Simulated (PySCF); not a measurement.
C3H2F2O, SMILES FC1=C(F)OC1.

The structure is a stationary point at B3LYP-D3(BJ)/def2-SVP.

These are M06-2X/def2-TZVP in PySCF values and carry that method's errors.

Symmetry labels are those of the subgroup Cs that the program uses (full group Cs).

Computed valence orbital energies around the gap with their symmetry:
```json
[
 {"orbital": "HOMO−7", "symmetry": "A\"", "energy (eV)": "-15.99"},
 {"orbital": "HOMO−6", "symmetry": "A'", "energy (eV)": "-15.91"},
 {"orbital": "HOMO−5", "symmetry": "A\"", "energy (eV)": "-15.17"},
 {"orbital": "HOMO−4", "symmetry": "A'", "energy (eV)": "-14.30"},
 {"orbital": "HOMO−3", "symmetry": "A'", "energy (eV)": "-13.11"},
 {"orbital": "HOMO−2", "symmetry": "A'", "energy (eV)": "-12.23"},
 {"orbital": "HOMO−1", "symmetry": "A\"", "energy (eV)": "-11.65"},
 {"orbital": "HOMO", "symmetry": "A\"", "energy (eV)": "-8.11"},
 {"orbital": "LUMO", "symmetry": "A\"", "energy (eV)": "1.89"},
 {"orbital": "LUMO+1", "symmetry": "A'", "energy (eV)": "1.98"},
 {"orbital": "LUMO+2", "symmetry": "A'", "energy (eV)": "2.16"},
 {"orbital": "LUMO+3", "symmetry": "A'", "energy (eV)": "2.67"}
]
```
